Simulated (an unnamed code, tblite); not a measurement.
Cost and result up the ladder for Al(NCMe)H3 (C2H6AlN) (10 atoms). Total charge 0; singlet. Geometry: r2SCAN-D4/def2-SVP.

Cartesian coordinates in Å:
```
Al 2.1993 -0.8269 -0.4990
N 0.3525 -0.1282 -0.0718
C -0.7083 0.2690 0.1658
C -2.0330 0.7640 0.4607
H -1.9991 1.4205 1.3429
H -2.7096 -0.0792 0.6651
H -2.4178 1.3343 -0.3980
H 1.8549 -1.6792 -1.8132
H 2.4935 -1.6402 0.8513
H 2.9675 0.5658 -0.7037
```

The unnamed code on 4 threads of Arm Neoverse N1 on a shared host; xTB runs through tblite. Times are rough, summed over both states, and most runs start from the orbitals of an earlier one. PBE0-D4/def2-TZVP serves as the yardstick here, not as an exact answer. The other state is a triplet.

The xTB rows come from tblite.

Run but left out: PBE-D4/def2-TZVP (triplet: an occupied level 0.06 eV above an empty one).

xTB has no spin-polarisation term.

| level | functions | wall time | vertical triplet (eV) | difference from PBE0-D4/def2-TZVP (eV) |
| --- | --- | --- | --- | --- |
| GFN2-xTB | 27 | - | 4.18 | -1.48 |
| GFN1-xTB | 33 | - | 5.40 | -0.26 |
| PBE0-D4/def2-TZVP | 166 | 14 s | 5.66 | 0.00 |
| r2SCAN-D4/def2-TZVP | 166 | 19 s | 5.42 | -0.24 |
